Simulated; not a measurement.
Basis sets compared for Cu(tn)(CN)2 (C₅H₁₀CuN₄). Total charge 0; doublet. Geometry PBE-D4/def2-SVP. The program on 2 threads of AMD EPYC 7R13 on a shared host and a share (18 GiB) of an NVIDIA H100 80GB HBM3; times are rough, and most runs start from earlier orbitals.

Cartesian coordinates in Å:
```
Cu 0.419 1.126 -1.044
N 0.706 0.876 1.037
C 0.683 -0.492 1.585
C -0.633 -1.216 1.296
C -0.928 -1.490 -0.180
N -1.195 -0.258 -0.944
H 1.613 1.342 1.187
H 0.015 1.481 1.505
H 1.524 -1.051 1.123
H 0.866 -0.491 2.684
H -0.612 -2.188 1.830
H -1.481 -0.650 1.749
H -1.780 -2.203 -0.256
H -0.056 -1.987 -0.656
H -2.066 0.192 -0.625
H -1.309 -0.464 -1.948
C 0.590 0.630 -2.910
N 0.480 0.172 -3.992
C 1.294 2.846 -0.877
N 1.872 3.826 -0.564
```

Binding counts from free atoms (Cu doublet, N quartet, C triplet, H doublet) in the same basis, without a counterpoise term.

| level | functions | energy (Eh) | HOMO (eV) | LUMO (eV) | binding per atom (eV) | wall time |
| --- | --- | --- | --- | --- | --- | --- |
| PBE-D4/def2-SVP | 207 | -2054.7861 | -4.90 | -4.15 | 4.36 | 4 s |
| PBE0-D4/def2-SVP | 207 | -2054.8094 | -6.87 | -3.03 | 4.22 | 3.4 s |

Problem. Estimate the rows for PBE-D4/def2-TZVP (with forces), PBE0-D4/def2-TZVP.

Solution. 
| level | functions | energy (Eh) | HOMO (eV) | LUMO (eV) | binding per atom (eV) | wall time |
| --- | --- | --- | --- | --- | --- | --- |
| PBE-D4/def2-TZVP (with forces) | 384 | -2055.4984 | -5.16 | -4.39 | 4.28 | 7 s |
| PBE0-D4/def2-TZVP | 384 | -2055.5081 | -7.06 | -3.11 | 4.15 | 8.5 s |
